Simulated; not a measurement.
Reactions of C3H7FGe (`FC1C[CH]1[GeH3]`).

Isolated molecules relaxed with PBE0-D4/def2-TZVP; ΔE leaves out vibrations. CCSD(T)/CBS is the MP2 limit (def2-TZVPP, def2-QZVPP) plus CCSD(T) − MP2 in def2-TZVPP, frozen cores. This one scheme is used for every species. For Ge outer-core shells are correlated without core-valence functions, which leaves a few kJ/mol of doubt a bond. Scalar relativity is left out up to krypton. One conformer a species, not always the lowest.

Question: Order these by ΔE at CCSD(T)/CBS, lowest first. (An estimate is asked.)
A. `F[C@H]1C[C@@H]1[GeH3]` + `CO[SiH](O)F` → `CO[SiH](F)[O][GeH3]` + `FC1CC1`
B. `F[C@H]1C[C@@H]1[GeH3]` + `OCBCl` → `ClBC[O][GeH3]` + `FC1CC1`
C. `F[C@H]1C[C@@H]1[GeH3]` + `OPO` → `O[P](O)[GeH3]` + `FC1CC1`
D. `F[C@H]1C[C@@H]1[GeH3]` + `[CH3][AlH][SH]` → `[CH3][AlH][S][GeH3]` + `FC1CC1`

Answer: D (-14.1 kcal/mol), A (-11.7 kcal/mol), B (-5.3 kcal/mol), C (-2.9 kcal/mol).

Largest T1 diagnostic: 0.014, for `O[P](O)[GeH3]`.

Wall times of runs on species here: PBE0-D4/def2-TZVP vibrational analysis (8 runs), 31 s to 2.4 min each. They ran on 2 to 4 threads of AMD EPYC 7B13 or Arm Neoverse V1 (where recorded), plus one NVIDIA H100 GPU for one of the runs. Some shared hosts and GPUs; development build.
